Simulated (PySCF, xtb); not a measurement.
CH₆ClFOSi₂, SMILES C[Si@@](O)(Cl)[SiH2]F.

GFN2-xTB run with xtb at its own geometry gives an orbital gap of 4.56 eV and a dipole moment of 3.21 D.

The structure is a stationary point at B3LYP-D3(BJ)/def2-SVP. The structure was generated by enumeration; whether it is a known compound was not checked. The values are those of a single conformer.

Task: What does HF/def2-TZVP (PySCF) give? (An estimate is asked for; the answer gives what the named calculation found.)

Result: gap 13.43 eV (levels -11.00 and 2.43 eV), dipole 3.48 D.
